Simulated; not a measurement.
At II, configuration [Hg] 6p4 (the NIST ground configuration).

All-electron calculation, scalar-relativistic Kohn-Sham, r2SCAN, spin-polarised, spherical densities, finite nucleus; open shells are filled with parallel spins first (spin-orbit coupling, left out, can overturn this in heavy ions); meta-GGA in the generalised Kohn-Sham scheme; Fermi nuclear charge, rms radius 5.5391 fm. Program: a radial shooting solver on a logarithmic mesh with Libxc functionals.

Energy parts (eV):
| part | energy |
|---|---|
| total | -622114.90 |
| kinetic | 710281.86 |
| electron-nucleus | -1557687.54 |
| Hartree | 236486.38 |
| exchange-correlation | -11195.60 |

Orbitals (lengths in bohr, moments of r in powers of bohr; r(max) is where P^2 peaks; r(90%) holds 90 % of the orbital's charge):
orbital  occ.  eigenvalue (eV)      <r>   <1/r>  r(90%)    r(max)
1s up       1        -95981.05  0.01529   107.2  0.0281  0.009300
1s down     1        -95980.99  0.01529   107.2  0.0281  0.009300
2s up       1        -17440.49  0.06430   25.23   0.100   0.05431
2s down     1        -17440.49  0.06430   25.23   0.100   0.05431
2p up       3        -14836.27  0.05883   21.86  0.0961   0.04555
2p down     3        -14836.24  0.05883   21.86  0.0961   0.04555
3s up       1        -4274.951   0.1658   9.353   0.243    0.1532
3s down     1        -4274.931   0.1658   9.353   0.243    0.1532
3p up       3        -3533.092   0.1684   8.381   0.252    0.1540
3p down     3        -3533.065   0.1684   8.381   0.252    0.1540
3d up       5        -2808.347   0.1529   7.832   0.237    0.1258
3d down     5        -2808.319   0.1529   7.832   0.237    0.1258
4s up       1        -1021.404   0.3632   4.038   0.520    0.3434
4s down     1        -1021.348   0.3632   4.038   0.520    0.3434
4p up       3        -777.4609   0.3880   3.615   0.561    0.3633
4p down     3        -777.4051   0.3880   3.615   0.561    0.3633
4d up       5        -504.1130   0.4062   3.255   0.603    0.3683
4d down     5        -504.0486   0.4062   3.256   0.603    0.3683
4f up       7        -205.6283   0.4179   2.881   0.657    0.3284
4f down     7        -205.5546   0.4178   2.882   0.657    0.3284
5s up       1        -198.8587   0.7909   1.733    1.12    0.7371
5s down     1        -198.6894   0.7913   1.732    1.12    0.7373
5p up       3        -128.5950   0.8961   1.495    1.28    0.8195
5p down     3        -128.4890   0.8961   1.494    1.28    0.8199
5d up       5         -49.6562    1.124   1.170    1.67    0.9635
5d down     5         -49.4306    1.117   1.175    1.66    0.9632
6s up       1         -29.1694    1.943  0.6638    2.80     1.720
6s down     1         -27.4600    1.922  0.6746    2.78     1.702
6p up       3         -15.4945    2.452  0.5158    3.58     2.123
6p down     1         -13.5976    2.480  0.5129    3.65     2.117

The highest occupied level is 6p down at -13.598 eV. The electron density at the nucleus is 3.805e+06 e/bohr^3 (large components only). For comparison, the ionisation energy in NIST's Atomic Spectra Database is 17.88 eV (semi-empirical). In exact Kohn-Sham theory the highest level is minus the ionisation energy, but local and semilocal functionals leave it too shallow, through self-interaction and a potential that decays too fast; potentials with the right tail come closer.

Time and hardware: the calculation behind this took 0.26 s on one thread (processor not recorded).
